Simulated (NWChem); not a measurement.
```tsv
	SMILES	formula	geometry optimised at
A	C=CO[SiH2]F	C2H5FOSi	PBE0/def2-SVP
B	[O]=[Cr]([F])(=[S])[Br]	CrSOBrF	B3LYP/6-31G* (spherical d)
C	B(F)(N)C#CC	C3H5BFN	PBE-D3(BJ)/def2-SVP
D	ClC(Br)Br	CHBr2Cl	PBE-D3(BJ)/def2-SVP
```

Q: Rank by dipole moment, lowest first, as NWChem gives it at B3LYP/6-31G*. Flexible species stand in one conformer each, which need not be the lowest.

A: B (0.75 D), D (1.13 D), A (1.40 D), C (2.41 D)
